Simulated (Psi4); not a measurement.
Here is a job for Psi4.
```
memory 2 GB

molecule {
0 1
  Si    0.79363529   -0.21555453    0.71731260
  H     1.84239167   -0.41540957   -0.31289751
  Cl   -1.15085630    0.30632783   -0.89473101
}

set basis 6-31g
set stability_analysis check
set scf_type pk

energy('scf')
print_variables()
```

Q: Estimate the nuclear repulsion energy that HF/6-31G (Psi4) returns for this input.

A: 56.6957 Eh

Q: Give the total energy at the level HF/6-31G.

A: -748.902348 Ha

Q: Predict the number of basis functions from HF/6-31G.

A: 28
